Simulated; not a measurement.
Task: Calculated with a radial shooting solver on a logarithmic mesh with Libxc functionals: scalar-relativistic Kohn-Sham, exchange-only LDA, spin-polarised, spherical densities, finite nucleus; open shells are filled with parallel spins first (spin-orbit coupling, left out, can overturn this in heavy ions); Fermi nuclear charge, rms radius of each element as measured or else 0.836 A^(1/3) + 0.57 fm. Response by self-consistent Sternheimer equations with the Hartree and adiabatic exchange-only LDA kernel, the relativistic mass of each level held fixed and spin-orbit coupling left out. For heavy and open-shell atoms this level of theory can miss by tens of per cent. Rank Zr, Ag, Hg3+, Rb, Sn, At2+, Cm (NIST ground configurations) by static dipole polarisability, largest first.

Result: Rb 327.9, Cm 144.9, Zr 126.8, Sn 68.85, Ag 51.30, At2+ 16.42, Hg3+ 5.889 bohr^3.

Cost: 7 timed runs behind this took 1.9 to 4.7 s of wall time each (median 2.7 s), on one thread (processor not recorded).
